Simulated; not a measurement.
**Reading a saddle point**

A first-order saddle point of Si2H4F2, singlet, PBE0-D4/def2-TZVP, with one imaginary mode of 511i cm⁻¹:

Si1  (-0.863, -0.697, -0.722)
F2  (-0.171, -1.913, -1.492)
F3  (-1.695, 0.077, -1.846)
H4  (0.532, 0.339, -0.812)
Si5  (0.378, 0.448, 0.907)
H6  (-0.556, 0.645, 2.055)
H7  (1.055, 1.767, 0.745)
H8  (1.320, -0.665, 1.164)
(Å)

Computed with an electronic-structure code (basis: def2-TZVPP and def2-QZVPP); correlated methods freeze the cores. Extrapolation: Hartree–Fock as exp(−7.88 √X), correlation as X^−2.97.

Which contacts change along the imaginary mode, and what lies on either side? (Judge from chemistry; the calculation decides.)

By the calculation: The step is SiF₂ + SiH₄ → Si₂H₄F₂ ([F][SiH]([F])[SiH3]), with the molecules in contact on both sides. Shortening one way: Si1–H4, Si1–Si5; lengthening the same way: H4–Si5.
```json
{"pair": "Si1–H4", "one side (Å)": "2.66", "saddle (Å)": "1.74", "other side (Å)": "1.48"}
{"pair": "Si1–Si5", "one side (Å)": "3.46", "saddle (Å)": "2.35", "other side (Å)": "2.34"}
{"pair": "H4–Si5", "one side (Å)": "1.49", "saddle (Å)": "1.73", "other side (Å)": "3.27"}
```

Which side is lower, and how far does the saddle lie above each? (To be estimated.)

By the calculation: The side with Si1–H4, Si1–Si5 short is lower by 126.8 kJ/mol; the saddle lies 242.6 kJ/mol above it and 115.8 kJ/mol above the other (CCSD(T) at an estimated basis limit (MP2 extrapolated from triple and quadruple zeta, plus CCSD(T) − MP2 in triple zeta); electronic energies).

No T1 diagnostic of these runs exceeds 0.014. The restricted Hartree–Fock reference is unstable towards an unrestricted one at one or more of these structures.

Losses and insertions of silylenes and their heavier kin drive the gas-phase chemistry of silicon and germanium vapour deposition.

Labels in which every atom is bracketed show which atoms are joined, not bond orders.

For scale, one of the runs: CCSD(T)/def2-TZVPP, 202 basis functions, launched by `dft run in.yaml --threads 4 --pin off --events-out ev --progress --plain --max-ram 9574MiB`. Time: 66 s of wall clock on 4 CPU threads of an Intel Xeon; the host was shared. Peak host memory: 2.5 GiB.
